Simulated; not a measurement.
Neutral manganese, configuration [Ar] 3d5 4s1 5s1 (not the ground configuration).

Calculated with a radial shooting solver on a logarithmic mesh with Libxc functionals: Dirac Kohn-Sham, exchange-only PBE, spin-unpolarised, spherical densities, finite nucleus; open shells fill j = l - 1/2 first; Fermi nuclear charge, rms radius 3.7057 fm.

Energy parts (eV):
part                  energy
total             -31485.063
kinetic            31914.740
electron-nucleus  -75163.061
Hartree            13144.401
exchange           -1381.143

Orbitals (lengths in bohr, moments of r in powers of bohr; r(max) is where P^2 peaks):
orbital  occ.  eigenvalue (eV)      <r>     <r^2>   r(max)   <1/r>
1s1/2       2        -6432.809  0.06090  0.004988  0.03987   24.93
2s1/2       2        -747.2156   0.2793   0.09220   0.2325   5.322
2p1/2       2        -640.5631   0.2451   0.07399   0.1867   5.266
2p3/2       4        -630.1274   0.2480   0.07565   0.1891   5.179
3s1/2       2         -89.3345   0.8520    0.8385   0.7360   1.663
3p1/2       2         -58.9667   0.8989    0.9539   0.7471   1.535
3p3/2       4         -57.6953   0.9081    0.9734   0.7542   1.516
3d3/2       4         -10.4061    1.199     1.914   0.7599   1.137
3d5/2       1         -10.2870    1.205     1.934   0.7624   1.132
4s1/2       1          -7.8718    2.892     9.632    2.403  0.4510
5s1/2       1          -1.1220    8.833     88.52    7.646  0.1447

The highest occupied level is 5s1/2 at -1.122 eV. The electron density at the nucleus is 1.317e+04 e/bohr^3. The density falls to 0.001 e/bohr^3 at r = 4.03 bohr. Summed over all electrons, <r^2> = 115.9 bohr^2, which gives a Langevin (diamagnetic) susceptibility term of -91.8 x 10^-6 cm^3/mol.

Cost: the run behind this took 0.12 s on one thread (processor not recorded).
